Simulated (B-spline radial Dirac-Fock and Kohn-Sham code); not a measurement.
**Form factor and incoherent scattering function of Mt**

System: the free meitnerium atom, configuration 1s2 2s2 2p6 3s2 3p6 3d10 4s2 4p6 4d10 4f14 5s2 5p6 5d10 5f14 6s2 6p6 6d7 7s1 7p1 (an excited configuration).

The computed values come from an atomic code on a B-spline grid: Dirac-Fock densities. f₀ is the Fourier transform of the spherical electron density, S the Waller-Hartree incoherent function, and s = sin θ/λ. The electron scattering factor follows from the Mott-Bethe formula f_e = 0.023934 Å⁻¹·(Z − f₀)/s².

```
s (Å⁻¹)       f₀       S  f_e (Å)
      0  109.000   0.000        –
   0.06  106.706   2.683   15.249
   0.08  105.193   4.148   14.236
   0.09  104.354   4.899   13.729
   0.12  101.602   7.146   12.296
   0.14   99.634   8.601   11.438
   0.18   95.538  11.362    9.945
   0.22   91.399  13.972    8.704
   0.27   86.361  17.093    7.433
   0.33   80.668  20.627    6.227
    0.4   74.598  24.442    5.146
    0.5   66.997  29.416    4.021
   0.61   59.965  34.310    3.154
   0.76   52.251  40.163    2.351
   0.93   45.531  46.020    1.756
   1.15   39.062  52.601    1.266
   1.41   33.375  59.272    0.910
   1.74   27.665  66.077    0.643
   2.15   21.950  72.090    0.451
   2.64   17.167  77.517    0.315
   3.26   13.836  83.269    0.214
   4.01   11.566  88.742    0.145
   4.94    9.199  93.359    0.098
```

f₀ starts at the number of electrons, 109, and has fallen to half at s ≈ 0.72 Å⁻¹. The sum of ⟨r²⟩ over the electrons is 96.75 bohr². It fixes the forward electron scattering factor, f_e(0) = (a₀/3)Σ⟨r²⟩ = 17.066 Å.
